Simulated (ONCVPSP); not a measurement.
Pseudopotential generation for erbium: ONCV, Wu-Cohen, scalar-relativistic.

erbium, optimised norm-conserving Vanderbilt (ONCV), made with ONCVPSP 4.0.1 (Wu-Cohen, scalar-relativistic). Core [Kr] 4d10, reference 4f12 5s2 5p6 6s1.75 6p0.25. Waves: 5s+6s: rc 1.60 bohr, ncon 4, nbas 7, qcut 5.9 1/bohr, 3 projectors, debl 3.7 Ha; 5p+6p: rc 2.35 bohr, ncon 3, nbas 6, qcut 7.1 1/bohr, 3 projectors, debl 2.3 Ha; d scattering state at 0.27 Ha: rc 2.40 bohr, ncon 3, nbas 6, qcut 4.8 1/bohr, 2 projectors, debl 0.5 Ha; 4f: rc 1.15 bohr, ncon 3, nbas 8, qcut 14.7 1/bohr, 2 projectors, debl 2.6 Ha. Local part: polynomial inside 1.15 bohr (lpopt 2, dvloc0 0 Ha). Core correction: Teter function, fcfact 3.75, rcfact 1.4.

In the d channel the program set the typed energies aside and used 0.050, 0.550 Ha.

Q: Does the generator finish with these settings?

A: Yes, a potential is produced and its reference levels are reproduced.

Q: Estimate the cutoffs (Ha) at which the residual kinetic energy of the hardest occupied pseudo-wave falls to 1 and 0.1 mHa per electron.

A: 92 Ha and 103 Ha.

Q: What does a ghost test show?

A: Ghosts flagged at negative energy: d at -546.1 eV; GHOST(+) flagged for s at 346.7 eV. A true bound ghost makes a file unfit for plane-wave use.

Q: Which valence shell sets the plane-wave cutoff?

A: 4f: 92 Ha for 1 mHa per electron, against 17 Ha for 5s.

Tests left out (the all-electron energies of this program are off by 10 to 40 meV for near-neutral 4f atoms).

Timing: the ONCVPSP run behind this took 11 s of wall time on one thread (processor not recorded).
